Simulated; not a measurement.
Geometry optimisation, DFT PBEsol, scalar-relativistic, plane waves, PAW.

Input:

```yaml
crystal:
  lattice:
    - [11.518769, 0.0, 0.0]
    - [3.83959, 6.650365, 0.0]
    - [0.0, 0.0, 17.868765]
  atoms:
    - { symbol: H, position: [0.11111112, 0.16666666, 0.05596358] }
    - { symbol: H, position: [0.44444446, 0.16666666, 0.05596358] }
    - { symbol: H, position: [0.77777781, 0.16666666, 0.05596358] }
    - { symbol: H, position: [0.11111112, 0.66666663, 0.05596358] }
    - { symbol: H, position: [0.44444446, 0.66666663, 0.05596358] }
    - { symbol: H, position: [0.77777781, 0.66666663, 0.05596358] }
    - { symbol: Si, position: [0.11111112, 0.16666666, 0.13990894] }
    - { symbol: Si, position: [0.44444446, 0.16666666, 0.13990894] }
    - { symbol: Si, position: [0.77777781, 0.16666666, 0.13990894] }
    - { symbol: Si, position: [0.11111112, 0.66666663, 0.13990894] }
    - { symbol: Si, position: [0.44444446, 0.66666663, 0.13990894] }
    - { symbol: Si, position: [0.77777781, 0.66666663, 0.13990894] }
    - { symbol: Si, position: [-0.11111111, 0.33333332, 0.18377056] }
    - { symbol: Si, position: [0.22222223, 0.33333332, 0.18377056] }
    - { symbol: Si, position: [0.55555558, 0.33333332, 0.18377056] }
    - { symbol: Si, position: [-0.11111111, 0.83333329, 0.18377056] }
    - { symbol: Si, position: [0.22222223, 0.83333329, 0.18377056] }
    - { symbol: Si, position: [0.55555558, 0.83333329, 0.18377056] }
    - { symbol: Si, position: [-0.11111111, 0.33333332, 0.31535542] }
    - { symbol: Si, position: [0.22222223, 0.33333332, 0.31535542] }
    - { symbol: Si, position: [0.55555558, 0.33333332, 0.31535542] }
    - { symbol: Si, position: [-0.11111111, 0.83333329, 0.31535542] }
    - { symbol: Si, position: [0.22222223, 0.83333329, 0.31535542] }
    - { symbol: Si, position: [0.55555558, 0.83333329, 0.31535542] }
    - { symbol: Si, position: [0.0, 0.0, 0.35921704] }
    - { symbol: Si, position: [0.33333335, 0.0, 0.35921704] }
    - { symbol: Si, position: [0.66666669, 0.0, 0.35921704] }
    - { symbol: Si, position: [0.0, 0.49999997, 0.35921704] }
    - { symbol: Si, position: [0.33333335, 0.49999997, 0.35921704] }
    - { symbol: Si, position: [0.66666669, 0.49999997, 0.35921704] }
    - { symbol: H, position: [0.66666669, 0.0, 0.44036423] }
    - { symbol: H, position: [0.0, 0.49999997, 0.44036423] }
    - { symbol: H, position: [0.33333335, 0.49999997, 0.44036423] }
    - { symbol: H, position: [0.66666669, 0.49999997, 0.44036423] }
    - { symbol: Cu, position: [0.50421691, 0.49638861, 0.44987804], spin: 1.0 }
magnetization:
  spin_polarized: true
basis:
  ecutwfc: 420.0
kpoints:
  mp_grid: { grid: [2, 2, 1] }
hamiltonian:
  xc: pbesol
  pseudopotentials: { kind: paw, paw: { folder: soft_1 } }
scf:
  occupations: { method: gaussian, width: 0.05 }
  lower_state_search: "off"
relax:
  f_tol: 0.03
  max_steps: 60
  adjacent_minimum: "off"
  constraints: [{ sites: [0, 1, 2, 3, 4, 5, 6, 7, 8, 9, 10, 11] }]
```

Run as:

```bash
$ dft run input.yaml --threads 4 --pin off --max-ram 10240MiB --backend cpu --events-out ev --progress --plain --runs-dir out
```

Q: Where does it end, and by what steps?

A: The run converged. Limits of this set-up: coarse k mesh, thin slab, slab without dipole correction, PAW files made for another functional, a typed lattice constant that wasn't relaxed here. After 11 steps the energy has fallen by 1.514 eV; Cu35 moved furthest, 1.30 Å. Joined: Si26–Cu35 (3.72 → 2.30 Å).

```
step  energy less start (eV)  largest force component (eV/Å)  accepted
   0                  0.0000                           2.150       yes
   1                 -0.6305                           0.972       yes
   2                 -1.0282                           0.450       yes
   3                 -1.2075                           0.305       yes
   4                 -1.2924                           0.404       yes
   5                 -1.3831                           0.367       yes
   6                 -1.4494                           0.271       yes
   7                 -1.4901                           0.129       yes
   8                 -1.5105                           0.117       yes
   9                 -1.5130                           0.039       yes
  10                 -1.5143                           0.044       yes
  11                 -1.5144                           0.009       yes
```

```xyz
35
Lattice="11.5188 0.0000 0.0000 3.8396 6.6504 0.0000 0.0000 0.0000 17.8688" Properties=species:S:1:pos:R:3
H 1.920 1.108 1.000
H 5.759 1.108 1.000
H 9.599 1.108 1.000
H 3.840 4.434 1.000
H 7.679 4.434 1.000
H 11.519 4.434 1.000
Si 1.920 1.108 2.500
Si 5.759 1.108 2.500
Si 9.599 1.108 2.500
Si 3.840 4.434 2.500
Si 7.679 4.434 2.500
Si 11.519 4.434 2.500
Si -0.008 2.224 3.293
Si 3.846 2.210 3.340
Si 7.678 2.213 3.216
Si 1.918 5.540 3.255
Si 5.753 5.544 3.218
Si 9.606 5.545 3.217
Si -0.007 2.224 5.676
Si 3.830 2.153 5.754
Si 7.672 2.210 5.539
Si 1.916 5.540 5.604
Si 5.818 5.608 5.541
Si 9.553 5.617 5.532
Si 0.017 -0.022 6.280
Si 3.850 -0.062 6.572
Si 7.662 0.001 6.338
Si 1.916 3.341 6.430
Si 5.789 3.383 6.296
Si 9.542 3.401 6.285
H 7.635 0.026 7.845
H 1.872 3.396 7.934
H 6.141 3.553 7.845
H 9.212 3.569 7.830
Cu 7.643 4.511 7.568
```

Whether the end is a true minimum wasn't checked by a vibrational analysis.

Time of the run: 4.2 min on 4 threads of Arm Neoverse V1, with other jobs on the host, peak memory 3.2 GiB.
